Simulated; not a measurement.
H₄Sn, charge +2, triplet, at the geometry of the source list (a state made from the parent by changing its charge; the spin is typed, not shown lowest) (all electrons, no relativity); B3LYP/3-21G.

Input for the program:
Input:
```yaml
crystal:
  periodic: [false, false, false]
  atoms:
    - {symbol: Sn, position_ang: [-0.00040000, -0.00240000, 0.00050000]}
    - {symbol: H, position_ang: [-1.07600000, 1.12680000, -0.50160000]}
    - {symbol: H, position_ang: [0.24570000, -1.08960000, -1.19940000]}
    - {symbol: H, position_ang: [-0.58840000, -0.76120000, 1.32790000]}
    - {symbol: H, position_ang: [1.41910000, 0.72650000, 0.37260000]}
basis:
  gaussian:
    orbitals: 3-21G.json
hamiltonian:
  xc: b3lyp
total_charge: 2
magnetization: {spin_polarized: true, initial_magnetization: 2}
```
The basis file holds 3-21G in the JSON format of the Basis Set Exchange.

The log (banner, timings and long lists left out):

```
Functional definition: B3LYP
487 factors; integrals over basis functions are off by at most 2.6e-4 eV
mean field evaluation 1: about -163281.2635 eV, gradient 7.6e0 eV
mean field evaluation 2: about -163280.2983 eV, gradient 1.2e1 eV
mean field evaluation 4: about -163281.7765 eV, gradient 4.4e-1 eV
mean field evaluation 8: about -163281.7888 eV, gradient 3.2e-1 eV
mean field evaluation 16: about -163281.7865 eV, gradient 1.7e-3 eV
mean field evaluation 32: about -163281.7228 eV, gradient 8.5e-2 eV
mean field -163281.78653225 eV, -6000.4949786904 hartree, gradient 4.1e-6 eV, S^2 2.019954; 6 other end points of the search recorded, 0 dependent functions left out
reference -163281.78669760 eV, -6000.4949847667 hartree; 27, 25 occupied and 14, 16 virtual orbitals, 487 factors
Total energy: -163281.78669760 eV, -6000.4949847667 hartree
```
